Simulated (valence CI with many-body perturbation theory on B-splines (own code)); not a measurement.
## Bh⁹²⁺: what the settings do

Calculated by relativistic CI+MBPT: five valence electrons over a frozen Dirac-Fock core [Ne], radial functions for each j: 6 s, 6 p, 5 d, 3 f, 1 g, with the one-electron correlation potential Σ1, the two-electron term Σ2, the three-electron term Σ3, Breit, model QED; selected CI, second order for the rest, scaled by the run's own slope (own B-spline code, finite nucleus).

The last digits are not significant, and no measured levels were compared; by estimate large intervals hold to a few tenths of a per cent, small ones and those within an open d or f shell to about a per cent. Among the levels kept, up to 870 cm⁻¹ of a level comes from second order outside the variational space, and about a tenth of that is noise between levels of different J, which matters for small intervals.

The reference run has the lowest level (3s^2 3p1/2^2 3p3/2) J=3/2 and an ionisation energy of 14503.1 eV. Its largest variational space holds 9999 state functions.

Levels are named by their leading jj configuration (3d3/2^4 stands for four electrons in 3d with j = 3/2), which in mixed levels can hold well under half, so a name can repeat and another be missing. Letters in brackets count levels of one name in rising energy.

Changed runs:
A. cutoff of virtual states (hartree) 22898 → 523000
B. screening of Σ1 on → off
C. correlating orbitals by l 3 3 3 2 1 → 1 5 5 1 0
D. closed core [Ne] → [Ne] 3s1 (bad on purpose)

Excitation energies of the reference run in cm⁻¹, and shifts in cm⁻¹:

| Level | Reference | A | B | C |
| --- | --- | --- | --- | --- |
| (3s^2 3p1/2^2 3d3/2) J=3/2 | 3004280 | +46 | +6.4 | +329 |
| (3s^2 3p1/2^2 3d5/2) J=5/2 | 6753720 | +48 | +35 | +590 |
| (3s^2 3p1/2 3p3/2^2) J=3/2 | 18396400 | +187 | +38 | -338 |
| (3s^2 3p1/2 3p3/2^2) J=5/2 | 18524400 | +187 | +38 | -53 |
| (3s^2 3p1/2 3p3/2^2) J=1/2 | 18734700 | +187 | +38 | +102 |
| (3s 3p1/2^2 3p3/2^2) J=5/2 | 21003500 | +187 | +19 | -1481 |
| (3s^2 3p1/2 3p3/2 3d3/2) J=3/2 [a] | 21246200 | +215 | +34 | -747 |
| (3s^2 3p1/2 3p3/2 3d3/2) J=5/2 [a] | 21333900 | +231 | +43 | -197 |
| (3s^2 3p1/2 3p3/2 3d3/2) J=1/2 [a] | 21351600 | +214 | +34 | -657 |
| (3s^2 3p1/2 3p3/2 3d3/2) J=1/2 [b] | 21419100 | +214 | +34 | -563 |
| (3s^2 3p1/2 3p3/2 3d3/2) J=3/2 [b] | 21434800 | +220 | +37 | -384 |
| (3s^2 3p1/2 3p3/2 3d3/2) J=7/2 | 21472300 | +232 | +44 | +397 |
| Ionisation energy (eV) | 14503.1 | +0.0051 | +0.0057 | -0.054 |

Run D: It gave no result: the perturbation theory needs a core of closed shells. The program said: "the core must hold closed shells only".

Timing: 4 of the runs behind this took 16 to 18 s of wall time each, on one thread of Arm Neoverse V1. The hosts were shared with other jobs, which can slow a run.
